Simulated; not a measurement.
A set of 12 reactions (group exchange), with CCSD(T)/CBS values in kJ/mol:

```
                                                                                          reaction      ΔE
          `C[Si](C)(C)[Se][Si](Cl)(Cl)Cl` + `[GaH3]` → `C[Si](C)(C)[GaH2]` + `Cl[Si](Cl)(Cl)[SeH]`    84.0
                                                 `CCC[BH][AlH2]` + `CCl` → `[AlH2][BH]Cl` + `CCCC`  -124.0
                            `BC(O)[SiH3]` + `F[C]1=[CH][GeH2]1` → `F[C]1=[CH][GeH]1[SiH3]` + `BCO`   -26.7
                                                       `BN[SiH2]O` + `CCCO` → `OCC[SiH2]O` + `BNC`    81.3
                                    `C#[C][Ga]([CH3])[C]#C` + `CCS` → `C#CCCS` + `C#[C][GaH][CH3]`    65.2
                                 `O[Si]1(Cl)CO1` + `FC(F)(Br)Br` → `O[Si]1(F)CO1` + `FC(Cl)(Br)Br`   -27.7
`[AlH2][NH][SiH2][GeH3]` + `[SiH3][SiH2][SiH3]` → `[SiH3][SiH2][SiH2][SiH2][GeH3]` + `[NH2][AlH2]`    30.6
       `C[SiH2][SiH]1[CH2][AlH]1` + `[AlH2][CH2]Cl` → `C[SiH2][AlH][CH2]Cl` + `[CH2]1[AlH][SiH2]1`    -8.2
                    `[SH][GeH2][CH](Cl)Cl` + `FCC(F)(F)F` → `F[CH2][GeH2][SH]` + `FC(F)(F)C(Cl)Cl`    29.4
                                                     `CCB(S)S` + `NC(O)=S` → `CCB(N)S` + `OC(=S)S`     3.3
                                             `CC(=S)O[SiH2]O` + `NCF` → `NC(F)[SiH2]O` + `CC(O)=S`   102.1
                                 `[SiH3]C1C=C1` + `C[AsH][SiH3]` → `[SiH3]C[AsH][SiH3]` + `C1=CC1`   -10.0
```

Gas-phase electronic energies from the program, PBE0-D4/def2-TZVP geometries. CCSD(T)/CBS is the MP2 limit (def2-TZVPP, def2-QZVPP) plus CCSD(T) − MP2 in def2-TZVPP, frozen cores. This one scheme is used for every species. Functionals use def2-TZVPP. B3LYP here is the variant with VWN-RPA as its local correlation; programs differ in this. For As, Br, Ga, Ge, Se outer-core shells are correlated without core-valence functions, which leaves a few kJ/mol of doubt a bond. Scalar relativity is left out up to krypton. One conformer a species, not always the lowest. Close contacts that the SMILES don't draw, and that count in the energies: O···B 1.68 Å in `BCO`; Cl···Al 2.46 Å in `C[SiH2][AlH][CH2]Cl`.

(1) Give the mean, mean absolute and largest difference (level minus CCSD(T)/CBS, kJ/mol) for: B3LYP-D4, ωB97M-V, B2PLYP, PBE, B3LYP, HF/def2-TZVPP, SCS-MP2/def2-TZVPP, CCSD/def2-TZVPP, CCSD(T)/def2-TZVPP, MP2/def2-QZVPP, SCS-MP2/def2-QZVPP, HF/CBS(def2), MP2/CBS(def2), CCSD/CBS(def2). (Estimate.)

The largest T1 diagnostic in the set is 0.017, for `OC(=S)S` (customary mark 0.02).

CCSD(T)/CBS is a level of theory with its own doubt, and the functionals carry their triple-zeta basis error, so these figures describe this set and don't rank the functionals.

Results:

(1) Computed: 
| level | mean | mean absolute | largest |
| --- | --- | --- | --- |
| B3LYP-D4 | 0.4 | 3.5 | 9.3 |
| ωB97M-V | 0.9 | 4.8 | 12.8 |
| B2PLYP | 0.3 | 2.8 | 8.9 |
| PBE | -5.4 | 9.8 | -21.6 |
| B3LYP | -0.9 | 5.7 | -20.8 |
| HF/def2-TZVPP | 8.5 | 10.5 | 27.1 |
| SCS-MP2/def2-TZVPP | 1.8 | 3.0 | 11.0 |
| CCSD/def2-TZVPP | 0.9 | 2.8 | 6.5 |
| CCSD(T)/def2-TZVPP | 0.0 | 2.0 | 5.6 |
| MP2/def2-QZVPP | 1.5 | 3.7 | 12.8 |
| SCS-MP2/def2-QZVPP | 2.1 | 3.5 | 10.7 |
| HF/CBS(def2) | 8.9 | 10.8 | 29.1 |
| MP2/CBS(def2) | 1.4 | 3.8 | 13.5 |
| CCSD/CBS(def2) | 1.0 | 1.6 | 3.8 |

Wall times of runs on species here (4 to 18 atoms): PBE0-D4/def2-TZVPP single point (48 runs), 0.3 to 16 s each on 2 to 4 threads, plus one NVIDIA H100 GPU for 4 of the runs; B97M-V/def2-TZVPP single point (40 runs), 0.8 to 18 s each on 2 to 4 threads, plus one NVIDIA H100 GPU for 3 of the runs; wB97M-V/def2-TZVPP single point (48 runs), 0.95 to 21 s each on 2 to 4 threads, plus one NVIDIA H100 GPU for 4 of the runs; PBE0-D4/def2-TZVP relaxation (48 runs), 1.4 s to 2.4 min each on 2 to 4 threads, plus one NVIDIA H100 GPU for 4 of the runs; CCSD(T)/def2-QZVPP single point (3 runs), 28 to 77 s each on 2 threads; PBE0-D4/def2-TZVP vibrational analysis (37 runs), 9.5 s to 3.9 min each on 2 to 4 threads. They ran on various AMD EPYC, Arm Neoverse and Intel Xeon processors (where recorded). Some hosts and some GPUs were shared, and the program was a development build.
